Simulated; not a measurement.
Correlation energies from several functionals, in hartree. Species: Mc [Rn] 5f14 6d10 7s2 7p3; Se4+ [Ar] 3d10 4s2. Calculated with a radial shooting solver on a logarithmic mesh with Libxc functionals: non-relativistic Kohn-Sham, exchange-only PBE, spin-polarised, spherical densities, point nucleus. Every spin shell is full or empty, so the densities are truly spherical. Functionals are evaluated on that one density, not self-consistently.

| functional | Mc | Se4+ |
|---|---|---|
| PW92 | -12.514 | -2.8612 |
| VWN5 | -12.562 | -2.8746 |
| PZ | -12.532 | -2.8584 |
| Wigner | -6.1763 | -1.6152 |
| PBE | -7.6146 | -1.4937 |
| PBEsol | -8.4569 | -1.7118 |
| LYP | -6.3883 | -1.5121 |
| P86 | -8.5126 | -1.7030 |
| AM05 | -11.882 | -2.6414 |
| OP (B88) | -6.3034 | -1.4623 |
| revTPSS | -7.6595 | -1.5185 |
| SCAN | -7.6662 | -1.5046 |
| B95 | -9.5368 | -1.8305 |
| Tao-Mo | -7.4813 | -1.4297 |

Of two timed runs behind this, the shorter took 0.15 s of wall time and the longer 0.34 s, on one thread (processor not recorded).
